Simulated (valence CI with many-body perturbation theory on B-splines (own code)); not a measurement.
## Sg25+: E2, M1 decay

Method: configuration interaction combined with many-body perturbation theory (CI+MBPT): three valence electrons over a frozen Dirac-Fock core [Xe] 4f14 5d10, a basis of 7 s, 7 p, 7 d, 7 f, 4 g, 2 h functions for each j, with the one-electron correlation potential Σ1 (screened to all orders), the two-electron term Σ2, the three-electron term Σ3, Breit, model QED; selected single and double excitations, second order for the rest, scaled by the run's own slope (own B-spline code, finite nucleus).

No measured levels were compared; by estimate terms of the open shell hold to a few per cent of their energy, and close levels can change places; configurations with another count of f electrons can be misplaced by thousands of cm⁻¹. Excitations out of the core, of the other parity, are not computed and may begin above about 138 eV (a cautious bound); beyond it only levels of the ground parity were kept, without lifetimes. The start configuration was taken from a lighter ion of the sequence.

Lines 1 to 50 of 73 in falling wavelength, among levels below 1115500 cm⁻¹, chosen from the decays that carry over 1 % of a level's rate. Wavelengths and rates use the calculated energies, so an error of 2000 cm⁻¹ moves a line at 8153 Å by 16 % and its rate by three times that or more. Electric multipoles are in the length gauge, E1 and E2 with the static RPA response of the core. Weak lines are less certain than strong ones. Lines between different terms over intervals too small for the method are left out, as are lines whose strength nearly cancels.

Levels are named by their leading jj configuration (3d3/2^4 stands for four electrons in 3d with j = 3/2), which in mixed levels can hold well under half, so a name can repeat and another be missing. Letters in brackets count levels of one name in rising energy.

```tsv
λ vac (Å)	Upper	Lower	Type	A (s⁻¹)	Branch %
11990	(5f5/2^2 6s) J=9/2	(5f5/2^2 6s) J=7/2	M1	1.44e+01	100.0
8153	(5f5/2^2 5f7/2) J=15/2	(5f5/2^2 5f7/2) J=13/2	M1	2.25e+01	3.3
5074	(5f5/2^2 5f7/2) J=13/2	(5f5/2^2 5f7/2) J=11/2 [a]	M1	1.75e+02	12.8
4905	(5f5/2 5f7/2 6s) J=11/2 [b]	(5f5/2 5f7/2 6s) J=9/2 [b]	M1	2.58e+01	3.0
4317	(5f5/2 5f7/2 6s) J=13/2	(5f5/2 5f7/2 6s) J=11/2 [a]	M1	2.40e+02	100.0
4246	(5f7/2^2 6s) J=13/2	(5f5/2 5f7/2 6s) J=11/2 [b]	M1	3.97e+01	2.0
4103	(5f5/2 5f7/2^2) J=17/2	(5f5/2 5f7/2^2) J=15/2	M1	8.87e+01	10.5
3372	(5f5/2 5f7/2 6s) J=11/2 [b]	(5f5/2 5f7/2 6s) J=9/2 [a]	M1	5.86e+01	6.8
3312	(5f5/2 5f7/2 6s) J=7/2 [a]	(5f5/2^2 6s) J=5/2	M1	5.55e+02	9.7
3231	(5f5/2 5f7/2^2) J=13/2 [a]	(5f5/2^2 5f7/2) J=13/2	M1	2.42e+02	2.7
3127	(5f7/2^2 6s) J=11/2	(5f5/2 5f7/2 6s) J=11/2 [b]	M1	2.18e+02	3.8
3118	(5f5/2^2 5f7/2) J=7/2 [b]	(5f5/2^3) J=5/2	M1	9.49e+02	3.4
3101	(5f5/2 5f7/2^2) J=15/2	(5f5/2^2 5f7/2) J=15/2	M1	5.35e+02	24.2
2996	(5f7/2^2 6s) J=13/2	(5f5/2 5f7/2 6s) J=13/2	M1	2.64e+02	13.2
2932	(5f5/2^2 6s) J=1/2	(5f5/2^2 6s) J=5/2	E2	4.10e-01	8.2
2759	(5f5/2^2 5f7/2) J=5/2 [a]	(5f5/2^3) J=3/2	M1	8.39e+02	1.6
2742	(5f5/2^2 5f7/2) J=3/2 [a]	(5f5/2^3) J=3/2	M1	7.73e+02	4.3
2686	(5f5/2 5f7/2 6s) J=11/2 [a]	(5f5/2^2 6s) J=9/2	M1	1.45e+03	99.3
2683	(5f7/2^2 6s) J=9/2	(5f5/2 5f7/2 6s) J=7/2 [b]	M1	3.87e+02	1.1
2621	(5f5/2^2 5f7/2) J=11/2 [a]	(5f5/2^3) J=9/2	M1	1.78e+03	62.9
2469	(5f5/2^2 6s) J=1/2	(5f5/2^2 6s) J=3/2	M1	3.69e+00	74.0
2469	(5f5/2^2 6s) J=1/2	(5f5/2^2 6s) J=3/2	E2	7.93e-01	15.9
2465	(5f5/2 5f7/2 6s) J=9/2 [a]	(5f5/2^2 6s) J=9/2	M1	7.34e+01	5.4
2462	(5f5/2 5f7/2 6s) J=1/2	(5f5/2^2 6s) J=1/2	M1	4.97e+02	3.9
2451	(5f7/2^3) J=15/2	(5f5/2 5f7/2^2) J=15/2	M1	8.66e+02	3.0
2409	(5f7/2^2 6s) J=9/2	(5f5/2 5f7/2 6s) J=9/2 [b]	M1	5.78e+02	1.6
2382	(5f5/2 5f7/2 6s) J=7/2 [b]	(5f5/2^2 6s) J=5/2	M1	3.44e+02	1.6
2246	(5f5/2 5f7/2^2) J=15/2	(5f5/2^2 5f7/2) J=13/2	M1	8.38e+02	38.0
2195	(5f5/2 5f7/2 6s) J=5/2 [a]	(5f5/2^2 6s) J=3/2	M1	1.08e+03	4.5
2182	(5f7/2 6s^2) J=7/2	(5f5/2 6s^2) J=5/2	M1	1.11e+03	24.1
2132	(5f5/2 5f7/2^2) J=3/2 [a]	(5f5/2^2 5f7/2) J=3/2 [a]	M1	1.94e+03	1.4
2084	(5f5/2 5f7/2^2) J=9/2 [a]	(5f5/2^2 5f7/2) J=9/2 [a]	M1	1.60e+03	2.6
2045	(5f5/2 5f7/2 6s) J=9/2 [a]	(5f5/2^2 6s) J=7/2	M1	1.22e+03	89.5
2038	(5f7/2^2 6s) J=9/2	(5f5/2 5f7/2 6s) J=7/2 [a]	M1	7.04e+02	2.0
2007	(5f5/2 5f7/2 6s) J=9/2 [b]	(5f5/2^2 6s) J=9/2	M1	4.77e+02	12.5
1980	(5f7/2^2 6s) J=7/2	(5f5/2 5f7/2 6s) J=5/2 [a]	M1	1.09e+03	1.8
1976	(5f5/2 5f7/2 6s) J=7/2 [a]	(5f5/2^2 6s) J=7/2	M1	1.88e+02	3.3
1974	(5f5/2 5f7/2^2) J=13/2 [a]	(5f5/2^2 5f7/2) J=11/2 [a]	M1	2.73e+03	29.9
1934	(5f5/2^2 5f7/2) J=9/2 [a]	(5f5/2^3) J=9/2	M1	1.22e+03	8.8
1910	(5f7/2^2 6s) J=11/2	(5f5/2 5f7/2 6s) J=9/2 [b]	M1	7.45e+02	13.1
1900	(5f5/2 5f7/2^2) J=11/2 [a]	(5f5/2^2 5f7/2) J=9/2 [a]	M1	9.60e+02	3.5
1839	(5f7/2^3) J=15/2	(5f5/2 5f7/2^2) J=13/2 [a]	M1	2.32e+03	8.0
1813	(5f5/2 5f7/2 6s) J=5/2 [b]	(5f5/2^2 6s) J=5/2	M1	9.51e+02	20.4
1800	(5f5/2^2 5f7/2) J=1/2	(5f5/2^3) J=3/2	M1	9.34e+02	1.9
1769	(5f7/2^2 6s) J=13/2	(5f5/2 5f7/2 6s) J=11/2 [a]	M1	1.50e+03	75.1
1766	(5f5/2 5f7/2^2) J=17/2	(5f5/2^2 5f7/2) J=15/2	M1	7.53e+02	89.4
1719	(5f5/2 5f7/2 6s) J=9/2 [b]	(5f5/2^2 6s) J=7/2	M1	6.98e+02	18.3
1682	(5f7/2^2 6s) J=7/2	(5f5/2 5f7/2 6s) J=7/2 [a]	M1	5.95e+02	1.0
1635	(5f5/2^2 5f7/2) J=7/2 [a]	(5f5/2^3) J=9/2	M1	2.71e+02	1.5
1627	(5f5/2 5f7/2 6s) J=3/2 [a]	(5f5/2^2 6s) J=3/2	M1	7.45e+02	1.5
```

Cost: the run behind this took 5.2 min (wall time) on one thread of Intel Xeon at 2.3 GHz. The host was shared with other jobs, which can slow a run.
